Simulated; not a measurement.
Start from `CC[SiH](N)[SiH3]` and change one atom or group to get `C=N[SiH](N)[SiH3]`.

PBE0-D4/def2-TZVP geometries, multiplicity 1. Each molecule was computed in one conformer, which needn't be the lowest.

```json
{"property": "size of the dipole moment (ωB97M-V/def2-TZVPP) / D", "`CC[SiH](N)[SiH3]`": "1.37"}
{"property": "LUMO energy (PBE/def2-TZVPP) / eV", "`CC[SiH](N)[SiH3]`": "-0.69"}
{"property": "HOMO energy (PBE0/def2-TZVPP) / eV", "`CC[SiH](N)[SiH3]`": "-7.24"}
{"property": "HOMO–LUMO gap (B3LYP/def2-TZVPP) / eV", "`CC[SiH](N)[SiH3]`": "6.96"}
{"property": "HOMO–LUMO gap (PBE0/def2-TZVPP) / eV", "`CC[SiH](N)[SiH3]`": "7.39"}
{"property": "LUMO energy (B3LYP/def2-TZVPP) / eV", "`CC[SiH](N)[SiH3]`": "-0.07"}
```

Task: What does the change do to each property? (An estimate is asked.)

Result: The calculation gave: 
| property | `C=N[SiH](N)[SiH3]` | shift |
| --- | --- | --- |
| size of the dipole moment (ωB97M-V/def2-TZVPP) / D | 1.61 | 0.24 |
| LUMO energy (PBE/def2-TZVPP) / eV | -2.03 | -1.34 |
| HOMO energy (PBE0/def2-TZVPP) / eV | -7.00 | 0.24 |
| HOMO–LUMO gap (B3LYP/def2-TZVPP) / eV | 5.61 | -1.35 |
| HOMO–LUMO gap (PBE0/def2-TZVPP) / eV | 6.05 | -1.34 |
| LUMO energy (B3LYP/def2-TZVPP) / eV | -1.19 | -1.12 |

With PBE0 the HOMO rises by 0.24 eV and the LUMO falls by 1.10 eV, so the gap narrows by about 1.34 eV. PBE moves the HOMO by 0.27 eV and ωB97M-V by 0.17 eV. Dipoles are sizes alone; their direction can turn.

B3LYP here is the variant with VWN-RPA as its local correlation; programs differ in this.

Positive LUMOs are unbound, so they and the gaps depend on the basis.

Wall-clock times of runs on species here (13 to 16 atoms): PBE0-D4/def2-TZVPP single point (2 runs), 4.2 to 8 s each on 2 to 4 threads, plus one NVIDIA H100 GPU for one of the runs; PBE0-D4/def2-TZVP vibrational analysis, 86 s on one NVIDIA H100 GPU, with 2 threads. They ran on AMD EPYC 7R13 or Arm Neoverse V1. The hosts and some GPUs were shared, so the times are rough. The program was a development build.
